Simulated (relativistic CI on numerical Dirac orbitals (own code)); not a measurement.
Bk²⁺: 5f valence photoemission

Computed with this model: Dirac-Coulomb-Breit CI, orbitals from a KLI potential per configuration, QED by a radiative potential, multiplet model of photoemission in the sudden approximation, unscaled Slater integrals; configurations [Rn] 5f9 → [Rn] 5f8; 300 K; Lorentzian 0.2 eV and Gaussian 0.3 eV FWHM. Energies are those of the free ion, without screening or charge transfer. The energies are binding energies and can lie tens of eV above those of solids. S is read from ⟨S²⟩ = S(S + 1).

Field parameters in Wybourne normalisation. The field is a parameter set, without covalency.

Computed curve for D4h, B20 = 3320, B40 = 3320, B44 = -1040, B60 = -650, B64 = -30 cm⁻¹, scaled to 100 at the maximum (points under 2 are left out and the grid is thinned):

```
Energy (eV)  Intensity
       18.2        2.0
       18.4        3.0
       18.7        7.4
       18.9       21.6
       19.1       68.6
       19.3       83.6
       19.6       35.8
       19.8       45.6
       20.0       30.6
       20.3        7.6
       20.5        4.6
       20.7        4.0
       20.9        4.6
       21.2       11.2
       21.4       26.5
       21.6       40.4
       21.9       53.8
       22.1       92.6
       22.3       97.2
       22.5       77.7
       22.8       29.4
       23.0       28.2
       23.2       27.3
       23.4       26.3
       23.7       34.0
       23.9       42.5
       24.1       25.2
       24.4        9.2
       24.6        9.6
       24.8       11.6
       25.0        8.6
       25.3        4.2
       25.5        2.6
       25.7        2.0
       26.0        2.1
       26.2        3.1
       26.4        6.7
       26.6        7.2
       26.9        3.3
       27.1        2.1
```

The ground state has S = 2.31, and the centroid lies at 21.81 eV.
